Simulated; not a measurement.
Coupled-cluster diagnostics for BCl2Ph (C6H5BCl2).

Geometry of the singlet (PBE-D4/def2-SVP):

```xyz
14

B     2.347   -0.231    0.376
Cl    3.493    1.011   -0.146
Cl    3.016   -1.652    1.188
C     0.822   -0.081    0.131
C     0.296    1.062   -0.522
C    -1.080    1.199   -0.743
C    -1.962    0.193   -0.314
C    -1.464   -0.949    0.335
C    -0.088   -1.083    0.555
H     0.987    1.850   -0.858
H    -1.469    2.094   -1.252
H    -3.044    0.300   -0.487
H    -2.155   -1.737    0.672
H     0.302   -1.977    1.064
```

Correlated methods freeze 17 core orbitals.

Question: Estimate the CCSD(T) correlation energy, the shares of MP2 and (T), T1 and the reference's ⟨S²⟩ for: charge 0, singlet, own geometry in def2-SVP; charge 1, doublet, vertical in def2-SVP; and the rough time on 2 threads of AMD EPYC 7R13 on a shared host and a share (18 GiB) of an NVIDIA H100 80GB HBM3.

Answer: 
```tsv
state	basis	correlation (eV)	MP2 share (%)	(T) share (%)	T1	⟨S²⟩ (pure)	wall time	remarks
charge 0, singlet, own geometry	def2-SVP	-33.405	91.3	4.0	0.012	0.00 (0.00)	7.5 s	restricted SCF unstable
charge 1, doublet, vertical	def2-SVP	-32.227	89.7	3.9	0.021	0.89 (0.75)	7 s	spin-contaminated
```
Customary marks for T1 are 0.02 (closed shells), 0.045 (open shells) and about 0.05 (3d metals). T1 exceeds 0.02 in 1 of 2 rows and 0.045 in 0; the higher it lies, the less the single-reference result can be trusted.
